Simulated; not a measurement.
Results at the PBE0-D4/def2-TZVP geometry: HOMO–LUMO gap (PBE0/def2-TZVPP) 7.91 eV; size of the dipole moment (ωB97M-V/def2-TZVPP) 1.41 D; HOMO energy (PBE/def2-TZVPP) -6.83 eV.

Each molecule was computed in one conformer, which needn't be the lowest.

(1) Which molecule gave them?
A. `CC[SiH2]F`
B. `CO[Si](Cl)(Cl)Cl`
C. `N[Si](O)([SiH3])[SiH3]`
D. `S[SiH](Cl)Cl`

## Answers

(1) D. The others give `CO[Si](Cl)(Cl)Cl`: 9.19, 1.90, -7.49; `N[Si](O)([SiH3])[SiH3]`: 6.74, 0.68, -6.07; `CC[SiH2]F`: 9.07, 1.73, -7.27.

Wall times of runs on species here: PBE0-D4/def2-TZVP vibrational analysis (3 runs), 68 s to 3.6 min each. They ran on 2 to 4 threads of AMD EPYC 7R13 or Arm Neoverse V1 (where recorded), plus one NVIDIA H100 GPU for one of the runs. Some shared hosts and GPUs; development build.
